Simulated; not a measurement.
Results of a calculation; reference values are marked as such.
Fr IV, configuration [Hg] 6p3 7s1 (not the ground configuration). Code: a radial shooting solver on a logarithmic mesh with Libxc functionals. Model: Dirac Kohn-Sham, LDA (Slater exchange, Perdew-Wang correlation), spin-unpolarised, spherical densities, point nucleus; open shells fill j = l - 1/2 first.

Unscreened Slater integrals over Kohn-Sham orbitals (hartree). Large and small components are both included.

| integral | value |
|---|---|
| F0(7s1/2,7s1/2) | 0.24880 |
| F0(7s1/2,6p3/2) | 0.29377 |
| G1(7s1/2,6p3/2) | 0.039770 |
| F0(7s1/2,6p1/2) | 0.29912 |
| G1(7s1/2,6p1/2) | 0.028138 |
| F0(7s1/2,6s1/2) | 0.30447 |
| G0(7s1/2,6s1/2) | 0.017188 |
| F0(6p3/2,6p3/2) | 0.42742 |
| F2(6p3/2,6p3/2) | 0.23521 |
| F0(6p3/2,6p1/2) | 0.44803 |
| G2(6p3/2,6p1/2) | 0.23654 |
| F0(6p3/2,6s1/2) | 0.46804 |
| G1(6p3/2,6s1/2) | 0.28316 |
| F0(6p1/2,6p1/2) | 0.47360 |
| F0(6p1/2,6s1/2) | 0.49905 |
| G1(6p1/2,6s1/2) | 0.34153 |
| F0(6s1/2,6s1/2) | 0.53073 |

Run time: the run behind this took 0.18 s of wall time on one thread (processor not recorded).
